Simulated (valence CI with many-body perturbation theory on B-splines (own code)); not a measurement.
**Mc110+: key properties**

Computed by valence CI with perturbative core correlation (CI+MBPT): three valence electrons over a frozen Dirac-Fock core [He], a basis of 11 s, 11 p, 10 d, 8 f, 5 g, 2 h functions for each j, with the one-electron correlation potential Σ1 (screened to all orders), the two-electron term Σ2, the three-electron term Σ3, Breit, model QED; selected single and double excitations, second order for the rest, scaled by the run's own slope (own B-spline code, finite nucleus).

No measured spectrum was set against this ion. As an estimate, large intervals hold to a few tenths of a per cent, small ones and those within an open d or f shell to about a per cent. The start configuration was taken from a lighter ion of the sequence.

Levels are named by their leading jj configuration (3d3/2^4 stands for four electrons in 3d with j = 3/2), which in mixed levels can hold well under half, so a name can repeat and another be missing.

Rates and lifetimes use the calculated energies. Strong lines usually hold to 10 to 20 %, long lifetimes can be off by a factor of two.

Question: What is the ground level?

Answer: (2s^2 2p1/2) J=1/2, composition 100 % 2s²2p ²P°, g = 0.512.

Question: How well does LS coupling describe the low levels?

Answer: Among the lowest 20 levels the leading LS term, summed over configurations, holds 77 % on average. For single configurations the figures are 76 % in LS and 99 % in jj coupling. Terms mix most in the J = 1/2 level at 470 eV, where the leading one holds 45 %.

Question: Where does the other parity begin?

Answer: At (2s 2p1/2^2) J=1/2, 470 eV.

Question: Among levels below 53144 eV, which E1 lines absorb most strongly from the ground level?

Answer: to (2s 2p1/2 2p3/2) J=3/2 at 0.08992 nm, f = 0.422; to (2s^2 3d3/2) J=3/2 at 0.03275 nm, f = 0.359; to (2s 2p1/2 2p3/2) J=1/2 at 0.08987 nm, f = 0.217.

Question: What is the ionisation energy?

Answer: 57654 eV.

The run behind this needed 1.8 min of wall time on one thread of AMD EPYC 7R43 (Zen 3). The host was shared with other jobs.
